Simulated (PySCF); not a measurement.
The same groups moved round the core (styrene silyl+vinyl). Gas-phase values, no solvent. One relaxed conformer stands for each flexible species; it need not be the lowest. Strings in code marks are SMILES.

The T1 excitation (TDA) from two functionals at the same geometries (B3LYP-D3(BJ)/def2-SVP), both in PySCF: PBE-D3(BJ)/def2-TZVP and B3LYP-D3(BJ)/def2-TZVP. B3LYP has the VWN-RPA correlation part, as in Gaussian. Excitations are Tamm–Dancoff values on a coarser integration grid. The basis has no diffuse functions, so Rydberg states are missing or too high.

```csv
species,PBE-D3(BJ)/def2-TZVP (eV),B3LYP-D3(BJ)/def2-TZVP (eV)
"`C=CC(=C)c1ccc([SiH3])cc1` (C–C–C–C torsion -170°, C–C–C–C torsion -127°)",3.02,3.06
"`C=CC(=C)c1cccc([SiH3])c1` (C–C–C–C torsion 171°, C–C–C–C torsion 126°)",3.05,3.08
"`c1(ccccc1)/C=C(/[SiH3])C=C` (C–C–C–Si torsion -18°, C–C–C–C torsion 148°)",2.67,2.73
"`C=C/C=C\c1ccc([SiH3])cc1` (C–C–C–C torsion 175°, C–C–C–C torsion 148°)",2.60,2.66
"`C=C/C=C/c1cccc([SiH3])c1` (C–C–C–C torsion -180°, C–C–C–C torsion 1°)",2.43,2.49
"`c1cc(c(/C=C/C=C)cc1)[SiH3]` (C–C–C–C torsion 180°, C–C–C–C torsion -11°)",2.41,2.47
```

Over these rows, drawn at random from the members with no instability flagged (it was tested for open shells, ions and some series alone), PBE minus B3LYP-D3(BJ): mean -0.05 eV, from -0.07 eV to -0.03 eV.
